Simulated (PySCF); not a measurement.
CH3ClF2SSi (SMILES CS[Si](F)(F)Cl), singlet, geometry from GFN2-xTB, with bond 6-3 at 1.4 times its length. Base run: CASSCF(6,4)/STO-3G run with PySCF.

PySCF was given this input:
```python
from pyscf import gto, scf, mcscf
import numpy

mol = gto.Mole()
mol.atom = '''
    C    -2.44887879   -0.07113625   -0.46887524
    S    -1.14127487    1.20912446   -0.48191049
    Si    0.56785002    0.02773115   -0.09147806
    F     0.93186825   -0.89490710   -1.34707121
    F     1.82359991    1.00196851   -0.04219286
    Cl    0.45874833   -1.60623391    2.15458225
    H    -3.38478612    0.44964728   -0.63871941
    H    -2.27063854   -0.78342343   -1.26718752
    H    -2.46866282   -0.56761200    0.49533337
'''
mol.basis = 'sto-3g'
mol.verbose = 4
mol.build()

mf = scf.RHF(mol)
mf.kernel()
mc = mcscf.CASSCF(mf, 4, 6)
mc.fix_spin_(ss=0.0)
mc.kernel()
occ = numpy.linalg.eigvalsh(mc.fcisolver.make_rdm1(mc.ci, mc.ncas, mc.nelecas))[::-1]
ss = mc.fcisolver.spin_square(mc.ci, mc.ncas, mc.nelecas)[0]
print('natural occupations', occ.round(4), ' <S^2>', round(ss, 4))
```

Each row names what was changed in the base input (with any setting that the change needs).

| change | ΔE vs base (kcal/mol) | natural occupations | <S^2> of the state | core-seconds (rough) | outcome |
|---|---|---|---|---|---|
| base | 0.000 | 2.00 2.00 1.91 0.10 | 0.00 | 10 | converged |
| active space = 8 electrons, 6 orbitals | - | - | - | - | not converged |
| conv_tol = 1e-5 | 0.370 | 2.00 1.99 1.90 0.10 | 0.00 | 6 | converged |
| fix_spin_ = off | 0.000 | 2.00 2.00 1.91 0.10 | 0.00 | 10 | converged |
| orbitals = fixed (CASCI) | 8.87 | 2.00 2.00 1.95 0.05 | 0.00 | 1 | converged |
| solver = newton | 0.000 | 2.00 2.00 1.91 0.10 | 0.00 | 6 | converged |
| correction = SC-NEVPT2 | -90.6 | 2.00 2.00 1.91 0.10 | 0.00 | 10 | converged |
| state_average = 2 states | 0.81 | - | - | 10 | converged |
| orbitals = fixed (CASCI); correction = SC-NEVPT2 | (withheld) | 2.00 2.00 1.95 0.05 | 0.00 | 1 | converged |
| start = MP2 natural orbitals | - | - | - | - | not converged |
| active space = 4 electrons, 4 orbitals | (withheld) | (withheld) | 0.00 | 8 | converged |

Problem. Complete the blanks.

Solution. 
- orbitals = fixed (CASCI); correction = SC-NEVPT2, ΔE vs base (kcal/mol): -88.0
- active space = 4 electrons, 4 orbitals, ΔE vs base (kcal/mol): -8.66
- active space = 4 electrons, 4 orbitals, natural occupations: 1.98 1.90 0.10 0.02

Active orbitals are taken around the Fermi level unless the row says otherwise; CASSCF can end in different local minima, and two programs can end on different orbitals. State-averaged rows give the lowest state.
